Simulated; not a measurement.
All-electron atom: Pt I in [Xe] 4f14 5d9 6s1 (the NIST ground configuration). Method: scalar-relativistic Kohn-Sham, exchange-only PBE, spin-polarised, spherical densities, point nucleus; open shells are filled with parallel spins first (spin-orbit coupling, left out, can overturn this in heavy ions); computed with a radial shooting solver on a logarithmic mesh with Libxc functionals.

Unscreened Slater integrals over Kohn-Sham orbitals (cm^-1). They are taken over the spin-up orbitals.

\begin{tabular}{lr}
integral & value \\ \hline
F0(6s,6s) & 66929 \\
F0(6s,5d) & 79998 \\
G2(6s,5d) & 20502 \\
F0(6s,5p) & 85192 \\
G1(6s,5p) & 5328.1 \\
F0(6s,4f) & 89137 \\
G3(6s,4f) & 1959.4 \\
F0(5d,5d) & 116820 \\
F2(5d,5d) & 58364 \\
F4(5d,5d) & 37944 \\
F0(5d,5p) & 138740 \\
F2(5d,5p) & 65410 \\
G1(5d,5p) & 76999 \\
G3(5d,5p) & 47288 \\
F0(5d,4f) & 155700 \\
F2(5d,4f) & 33597 \\
F4(5d,4f) & 15290 \\
G1(5d,4f) & 10806 \\
G3(5d,4f) & 10073 \\
G5(5d,4f) & 8030.1 \\
F0(5p,5p) & 178630 \\
F2(5p,5p) & 96064 \\
F0(5p,4f) & 220430 \\
F2(5p,4f) & 68335 \\
G2(5p,4f) & 26446 \\
G4(5p,4f) & 22226 \\
F0(4f,4f) & 389230 \\
F2(4f,4f) & 192450 \\
F4(4f,4f) & 122360 \\
F6(4f,4f) & 88502 \\
\end{tabular}

Derived for the open shells (J is the average intra-shell exchange parameter used in DFT+U). 5d: Racah B = F2/49 - 5 F4/441 = 760.9 cm^-1, C = 35 F4/441 = 3011 cm^-1, C/B = 3.96, F4/F2 = 0.650, J = (F2 + F4)/14 = 6879 cm^-1.

Cost: the run behind this took 0.51 s of wall time on one thread (processor not recorded).
